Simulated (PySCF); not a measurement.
In(H)2(Cl)(HOMe) (CH₆ClInO), SMILES CO.[Cl][InH2] (of its parts, which are bonded in the computed structure), neutral, multiplicity 1. Atoms are numbered in the order given.

```xyz
10

In     0.7426    -0.2244    -0.2649
H      2.1293     0.7315     0.1064
H      0.2553    -1.2830    -1.5451
Cl    -0.5836    -0.6690     1.7637
C     -2.0632     1.2211    -1.3522
O     -1.0175     1.3730    -0.3854
H     -2.4300     0.1734    -1.4132
H     -1.6530     1.5122    -2.3376
H     -2.9127     1.8942    -1.1123
H     -1.3344     1.0322     0.4943
```

The structure is a stationary point at PBE-D3(BJ)/def2-SVP. The def2 effective core potentials stand for the cores of In; spin–orbit coupling is left out.

Computed with PBE-D3(BJ)/def2-SVP (PySCF 2.14.0).

Frequencies are harmonic and unscaled.

Computed normal modes with their intensities:
```json
[
 {"mode": "1", "ν (cm⁻¹)": "66", "IR (km/mol)": "5.5", "moving atoms (share of kinetic energy)": "H 33 %, C 32 %, Cl 22 %, O 10 %"},
 {"mode": "2", "ν (cm⁻¹)": "118", "IR (km/mol)": "5.1", "moving atoms (share of kinetic energy)": "H 53 %, Cl 16 %, C 15 %, In 12 %"},
 {"mode": "3", "ν (cm⁻¹)": "125", "IR (km/mol)": "0.8", "moving atoms (share of kinetic energy)": "H 56 %, C 26 %, O 12 %"},
 {"mode": "4", "ν (cm⁻¹)": "186", "IR (km/mol)": "8.7", "moving atoms (share of kinetic energy)": "O 51 %, H 19 %, Cl 14 %"},
 {"mode": "5", "ν (cm⁻¹)": "255", "IR (km/mol)": "28.8", "moving atoms (share of kinetic energy)": "O 57 %, H 21 %, In 10 %, Cl 10 %"},
 {"mode": "6", "ν (cm⁻¹)": "311", "IR (km/mol)": "17.5", "moving atoms (share of kinetic energy)": "H 50 %, Cl 37 %, In 8 %"},
 {"mode": "7", "ν (cm⁻¹)": "322", "IR (km/mol)": "30.2", "moving atoms (share of kinetic energy)": "H 36 %, Cl 32 %, O 20 %, In 12 %"},
 {"mode": "8", "ν (cm⁻¹)": "398", "IR (km/mol)": "29.9", "moving atoms (share of kinetic energy)": "H 94 %"},
 {"mode": "9", "ν (cm⁻¹)": "552", "IR (km/mol)": "84.2", "moving atoms (share of kinetic energy)": "H 97 %"},
 {"mode": "10", "ν (cm⁻¹)": "569", "IR (km/mol)": "152.9", "moving atoms (share of kinetic energy)": "H 99 %"},
 {"mode": "11", "ν (cm⁻¹)": "744", "IR (km/mol)": "194.7", "moving atoms (share of kinetic energy)": "H 94 %"},
 {"mode": "12", "ν (cm⁻¹)": "1036", "IR (km/mol)": "110.2", "moving atoms (share of kinetic energy)": "C 47 %, O 46 %"},
 {"mode": "13", "ν (cm⁻¹)": "1088", "IR (km/mol)": "37.2", "moving atoms (share of kinetic energy)": "H 87 %, C 11 %"},
 {"mode": "14", "ν (cm⁻¹)": "1136", "IR (km/mol)": "0.1", "moving atoms (share of kinetic energy)": "H 76 %, C 19 %"},
 {"mode": "15", "ν (cm⁻¹)": "1342", "IR (km/mol)": "46.9", "moving atoms (share of kinetic energy)": "H 82 %, C 11 %"},
 {"mode": "16", "ν (cm⁻¹)": "1413", "IR (km/mol)": "5.8", "moving atoms (share of kinetic energy)": "H 89 %, C 10 %"},
 {"mode": "17", "ν (cm⁻¹)": "1417", "IR (km/mol)": "8.1", "moving atoms (share of kinetic energy)": "H 96 %"},
 {"mode": "18", "ν (cm⁻¹)": "1434", "IR (km/mol)": "6.1", "moving atoms (share of kinetic energy)": "H 96 %"},
 {"mode": "19", "ν (cm⁻¹)": "1753", "IR (km/mol)": "81.8", "moving atoms (share of kinetic energy)": "H 100 %"},
 {"mode": "20", "ν (cm⁻¹)": "1783", "IR (km/mol)": "206.9", "moving atoms (share of kinetic energy)": "H 99 %"},
 {"mode": "21", "ν (cm⁻¹)": "2955", "IR (km/mol)": "43.0", "moving atoms (share of kinetic energy)": "H 97 %"},
 {"mode": "22", "ν (cm⁻¹)": "3042", "IR (km/mol)": "19.9", "moving atoms (share of kinetic energy)": "H 90 %, C 10 %"},
 {"mode": "23", "ν (cm⁻¹)": "3087", "IR (km/mol)": "10.0", "moving atoms (share of kinetic energy)": "H 90 %, C 10 %"},
 {"mode": "24", "ν (cm⁻¹)": "3362", "IR (km/mol)": "278.3", "moving atoms (share of kinetic energy)": "H 94 %"}
]
```
